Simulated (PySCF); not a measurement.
**Static response to an electric field**

Compound: C₇H₆F₃ (charge +1).
Cartesian coordinates in Å at the GFN2-xTB level; atoms count from 1:
```xyz
16
C7H6F3 angstrom
C      2.133   -1.650   -0.533
C      1.478   -1.180    0.359
C      0.741   -0.570    1.477
F      1.533    0.200    2.260
C     -0.136    0.228    0.583
C      0.244    1.633    0.403
F     -0.395    2.279   -0.594
C     -1.249   -0.419   -0.029
C     -2.176    0.111   -0.858
F     -1.383   -1.704    0.325
H      2.730   -2.115   -1.268
H      0.253   -1.334    2.097
H      0.035    2.174    1.350
H      1.331    1.739    0.241
H     -2.146    1.129   -1.208
H     -2.999   -0.511   -1.181
```

Level: PBE0/def2-SVPD (PySCF), static field, nuclei fixed, core orbitals frozen in the response. The polarisability tensor in these axes (au):

```
x   111.23 -15.39  10.88
y   -15.39  82.91   4.91
z    10.88   4.91  73.33
```

What are the eigenvalues, a third of the trace, and Δα (Δα² = ½Σ(αi − αj)² over the three pairs)?

Principal values 65.04, 83.00 and 119.42 au; mean 89.16 au = 13.21 Å³ = 14.70 × 10⁻⁴⁰ C²·m²/J; Δα = 47.99 au (54 % of the mean).

Rayleigh depolarisation ratio (linearly polarised light, static tensor)?

ρ = 3Δα²/(45ᾱ² + 4Δα²) = 6910.0/(357689 + 9213.3) = 0.0188.

Traceless (Buckingham) quadrupole moment about the centre of nuclear charge: eigenvalues?

-12.41, -1.56, 13.97 D·Å. The values depend on the origin, since the species is charged. The electronic extent ⟨r²⟩ about the same centre is 1351 bohr², a root-mean-square distance of 2.26 Å for the 74 electrons.

Sum over states: ᾱ = Σ f/ω², ω in Eh. What share falls to these 6 lowest TDDFT singlets (eV, f)? 2.94, 0.0062; 3.53, 0.1689; 4.38, 0.2043; 4.88, 0.0162; 5.17, 0.0475; 5.31, 0.0100.

They add up to 20.55 au, 23.1 % of the 89.16 au; the largest single term is 10.05 au, from the state at 3.53 eV. Terms in order: 0.54, 10.05, 7.88, 0.50, 1.32, 0.26 au. Higher excitations give the rest. The strengths listed sum to 0.453.

Directions of the eigenvectors, and the extent of the frame along each?

Largest value along (0.92, -0.36, 0.18), where the nuclei span 5.81 Å; middle along (0.19, 0.77, 0.61), 4.39 Å; least along (-0.36, -0.52, 0.78), 3.74 Å. The response follows the extents in order.

One conformer (not necessarily the lowest) at the GFN2-xTB geometry, without solvent, vibrations or thermal averaging.

Run time: the TDDFT PBE0/def2-SVPD run behind this (16 atoms in its input) took 49 s of wall time on one thread of Intel Xeon Platinum 8488C, with a peak memory of 1.1 GiB. The host was shared with other jobs, which can slow a run.
